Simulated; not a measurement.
The numbers below are computed, except where a source is named.
O III, configuration 1s1 2s2 2p2 3d1 (not the ground configuration). Code: a radial shooting solver on a logarithmic mesh with Libxc functionals. Model: Dirac Kohn-Sham, BLYP, spin-unpolarised, spherical densities, finite nucleus; open shells fill j = l - 1/2 first; Fermi nuclear charge, rms radius 2.6991 fm.

X-ray form factor f0, the Fourier transform of the density (f0(0) = 6):

| sin(theta)/lambda (1/angstrom) | f0 (electrons) |
|---|---|
| 0.05 | 5.740 |
| 0.1 | 5.161 |
| 0.15 | 4.567 |
| 0.2 | 4.053 |
| 0.25 | 3.590 |
| 0.3 | 3.150 |
| 0.4 | 2.355 |
| 0.5 | 1.732 |
| 0.6 | 1.300 |
| 0.8 | 0.860 |
| 1 | 0.701 |
| 1.25 | 0.613 |
| 1.5 | 0.538 |
| 2 | 0.385 |

Timing: the run behind this took 0.08 s of wall time on one thread (processor not recorded).
